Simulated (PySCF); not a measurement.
Q: Write Cartesian coordinates for `O=C[Si@@H]1CC(=S)O1` as optimised with PBE0-D3(BJ)/def2-SVP.

A: 
```
atom  x, y, z in Å
O1    -2.9785   -0.7120    0.0082
C2    -2.0368   -0.4626    0.7196
Si3   -0.5699    0.5513    0.0129
C4     1.0457   -0.3690   -0.2699
C5     1.5141    0.4388    0.9393
S6     2.9305    0.4246    1.7108
O7     0.4467    1.2100    1.2602
H8    -1.9905   -0.8528    1.7730
H9    -1.0506    1.5669   -0.9554
H10    1.6125   -0.1222   -1.1799
H11    1.0949   -1.4558   -0.1137
```

Any rigid rotation of these coordinates is as good. Atoms count from 1 in this order. Si3 (oxygen-bound silicon) has angles from 77.9° to 121.0°. The C–O distances run from 1.206 Å (O1=C2, drawn double) to 1.355 Å (C5–O7, drawn single), a spread of 0.149 Å. The 2 C–Si bonds span 1.881 Å (Si3–C4, drawn single) to 1.918 Å (C2–Si3, drawn single), a spread of 0.037 Å. The 4-membered ring Si3–C4–C5–O7 has internal angles of 77.9° to 104.3° (sum 360°, against 360° for a flat polygon); it is almost planar, 0.01 Å rms from its mean plane, widest ring torsion 2°.

Bonds between heavy atoms (Å): O1=C2 1.206, C2–Si3 1.918, Si3–C4 1.881, C4–C5 1.528, C5=S6 1.613, C5–O7 1.355, Si3–O7 1.739.

Method: PySCF, PBE0-D3(BJ)/def2-SVP geometry optimisation, gas phase.

Point group: C1 (no symmetry element, even within 0.4 Å). No PBE0-D3(BJ)/def2-SVP frequencies stand behind this structure, so it isn't proved a minimum. The numbers are those of one conformer (O1–C2–Si3–C4 -109°).

The PBE0-D3(BJ)/def2-SVP geometry optimisation behind this (11 atoms in its input) took 83 s (wall time) on one thread of Arm Neoverse V1, with a peak memory of 0.53 GiB. The host was shared with other jobs, which can slow a run.
